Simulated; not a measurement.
Input (PBE0/def2-TZVP):

Input:
```yaml
crystal:
  periodic: [false, false, false]
  atoms:
    - {symbol: La, position_ang: [-0.04099896, 0.07777298, 0.19243406]}
    - {symbol: F, position_ang: [-1.71585733, -1.26542807, -0.34519080]}
    - {symbol: F, position_ang: [0.10086369, 1.79595987, -1.19540200]}
    - {symbol: F, position_ang: [1.87465371, -1.02309400, 0.32184375]}
basis:
  gaussian:
    orbitals: def2-TZVP
hamiltonian:
  xc: {name: PBE0}
total_charge: -1
magnetization: {spin_polarized: true, initial_magnetization: 1}
```

Output:

```
WARN dft: RAYON_NUM_THREADS=1 ignored (pool sized by the plan → 1); use --threads N
Functional definition: PBE0
integrals: 0.04 GiB planned
822 factors; their error is unknown
mean field: 0.54 GiB planned
mean field evaluation 1: about -9012.8933 eV, gradient 9.1e0 eV
mean field evaluation 2: about -9012.3465 eV, gradient 1.9e1 eV
mean field evaluation 4: about -9013.4311 eV, gradient 2.6e-1 eV
mean field evaluation 8: about -9013.4831 eV, gradient 8.8e-2 eV
mean field evaluation 16: about -9013.4831 eV, gradient 1.1e-5 eV
mean field -9013.48308377 eV, -331.2393937704 hartree, gradient 1.1e-5 eV, S^2 0.750437; 0 other end points of the search recorded, 0 dependent functions left out
reference -9013.48313512 eV, -331.2393956572 hartree; 20, 19 occupied and 113, 114 virtual orbitals, 822 factors
Total energy: -9013.48313512 eV, -331.2393956572 hartree
```
